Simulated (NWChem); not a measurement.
Species: CH₂FNO₂Si; SMILES O[Si@@]1(F)N=CO1

```xyz
8

O      1.2864     1.3075     0.0651
Si     0.0034     0.3237    -0.0645
F     -1.3329     1.2113    -0.1134
N      0.1232    -1.0856    -1.1027
C      0.0021    -1.7190     0.0075
O     -0.1302    -0.9359     1.1213
H      1.1666     2.2098     0.3762
H     -0.0062    -2.8078     0.1672
```
Atoms are numbered in this order, from 1.

Structure relaxed at the PBE0/def2-SVP level.

 Unshifted, non-relativistic core excitations; the lowest 4 roots alone, so stronger bands may lie above.

Task: List the first C K-edge excitations from BHandHLYP/6-311G** (spherical d), restricted-window TDA (NWChem).

Result: 
| state | energy (eV) | dipole oscillator strength | leading excitation (squared amplitude) |
|---|---|---|---|
| S1 | 284.4 | 0.0833 | 1s of atom 5 or its equivalents → LUMO (0.90) |
| S2 | 289.5 | 0.0253 | 1s of atom 5 or its equivalents → LUMO+3 (0.40) |
| S3 | 290.4 | 0.0349 | 1s of atom 5 or its equivalents → LUMO+2 (0.39) |
| S4 | 290.5 | 0.0043 | 1s of atom 5 or its equivalents → LUMO+1 (0.62) |
